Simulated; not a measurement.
Results of a calculation; reference values are marked as such.
Question: Orbital eigenvalues (eV) of neutral uranium, [Rn] 5f3 6d1 7s2, of relativity; Dirac values are averaged over j with weights 2j + 1. Spin-unpolarised spherical Kohn-Sham, BLYP, point nucleus unless stated (finite: rms radius 5.8571 fm), a radial shooting solver on a logarithmic mesh with Libxc functionals. A level marked "c x" has the speed of light scaled by that factor and shares open shells by 2j + 1; other Dirac levels either fill j = l - 1/2 first or share by 2j + 1.

| shell | non-rel. |
|---|---|
| 4p | -975.96 |
| 4d | -737.89 |
| 4f | -408.28 |
| 5s | -240.02 |
| 5p | -190.76 |
| 5d | -104.86 |
| 6s | -35.677 |
| 6p | -22.003 |
| 5f | -9.5465 |
| 6d | -3.5712 |
| 7s | -3.2745 |
| 7p (empty) | -1.2621 |

Give the values at the level "Dirac, c x 1.25".

Answer: 
shell       Dirac, c x 1.25  change of magnitude (%)
4p                  -1035.8                    +6.13
4d                  -730.50                    -1.00
4f                  -384.88                    -5.73
5s                  -278.51                   +16.04
5p                  -202.27                    +6.04
5d                  -100.79                    -3.89
6s                  -42.042                   +17.84
6p                  -22.884                    +4.00
5f                  -5.2857                   -44.63
6d                  -2.6642                   -25.40
7s                  -3.6967                   +12.89
7p (empty)          -1.1530                    -8.64

Cost: of two timed runs behind this, the shorter took 0.14 s of wall time and the longer 0.22 s, on one thread (processor not recorded).
